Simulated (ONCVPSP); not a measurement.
## plutonium, ONCV: configuration errors across variants

```json
{"Element": "Pu (Z = 94)", "Generator": "ONCVPSP 4.0.1", "Type": "optimised norm-conserving Vanderbilt (ONCV)", "Functional": "PW91", "Relativity": "scalar-relativistic", "Frozen core": "[Xe] 4f14 5d10", "Valence charge": "16", "Reference configuration": "5f6 6s2 6p6 7s1.75 7p0.25", "Partial waves": "6s+7s: rc 2.40 bohr, ncon 3, nbas 7, qcut 5.8 1/bohr, 3 projectors, debl 2.1 Ha; 6p+7p: rc 2.35 bohr, ncon 5, nbas 9, qcut 6 1/bohr, 2 projectors; d scattering state at 0.25 Ha: rc 2.55 bohr, ncon 4, nbas 8, qcut 3.7 1/bohr, 2 projectors, debl 0.7 Ha; 5f: rc 1.55 bohr, ncon 3, nbas 7, qcut 10.7 1/bohr, 3 projectors, debl 0.9 Ha", "Local potential": "polynomial inside 1.35 bohr (lpopt 4, dvloc0 4 Ha)", "Core correction": "Teter function, fcfact 2.5, rcfact 1.65"}
```

In the d channel the program set the typed energies aside and used 0.050, 0.750 Ha.

All-electron excitation energies from the reference (eV): (1) 5f6 6s2 6p6 7s2 7p0 -0.730; (2) 5f6 6s2 6p6 7s1 7p0 5.640; (3) 5f6 6s2 6p6 7s0 7p0 17.401; (4) 5f6 6s2 6p6 6d1 7s1 7p0 1.825.

1 further variants failed, have other tests or too few solved ones, and are left out.

Errors AE − PS in meV (a dash: test not solved or not reliable):

```tsv
change	(1)	(2)	(3)	(4)	bound ghosts	GHOST(+) flags above zero
base	+0.6	-4.1	-15	-11	none	s
f: nproj 2	+0.6	-4.1	-15	-11	none	s
core correction Teter function, fcfact 4.9, rcfact 1.65	+0.5	-4.4	-20	-12	none	s
s: qcut 7.5	+0.6	-4.2	-16	-10	none	s
core correction Teter function, fcfact 2.5, rcfact 1.98	+0.3	-9.1	-80	-15	none	s
f: qcut 8.7	+0.6	-4.1	-15	-11	none	s
local potential polynomial inside 1.35 bohr (lpopt 4, dvloc0 -0.5 Ha)	+0.6	-4.1	-15	-11	none	s, p
f: debl 3.95	+0.6	-4.1	-15	-11	none	s
s: nbas 6	+0.6	-4.1	-15	-11	none	s
local potential polynomial inside 1.45 bohr (lpopt 5, dvloc0 -1 Ha)	+0.6	-4.1	-15	-11	none	s, p, d
```

(1) Give the same row for: f: rc 1.86.

## Answers

(1) +0.6, -4.0, -15, -11; bound ghosts: none; GHOST(+) flags above zero: s.

Cost: 11 timed runs behind this took 8.3 to 9.5 s of wall time each (median 9.2 s), on one thread (processor not recorded).
